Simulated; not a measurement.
The gradient vanishes at this geometry of C3H10Ge (point group C1).

```xyz
14

C     -0.1164    -1.0358     0.0205
C      1.0157    -0.1515     0.5330
C      1.3205     1.0388    -0.3615
Ge    -1.8819    -0.1760    -0.0559
H     -0.2299    -1.9154     0.6609
H      0.1144    -1.4098    -0.9823
H      1.9211    -0.7603     0.6371
H      0.7758     0.2026     1.5418
H      1.5694     0.7144    -1.3761
H      2.1665     1.6142     0.0208
H      0.4673     1.7187    -0.4360
H     -2.9707    -1.2415    -0.2818
H     -2.1698     0.5469     1.2751
H     -1.9820     0.8547    -1.1957
```
Charge 0, spin multiplicity 1.

### Question
A frequency calculation with PBE0/def2-TZVP, restricted follows. What does it show?

### Answer
Minimum. Modes (cm⁻¹): 70, 129, 181, 266, 369, 484 (the lowest ones). Another start of this set ends 16.5 kcal/mol lower at this level ([CH3][GeH]([CH3])[CH3]; C3v).
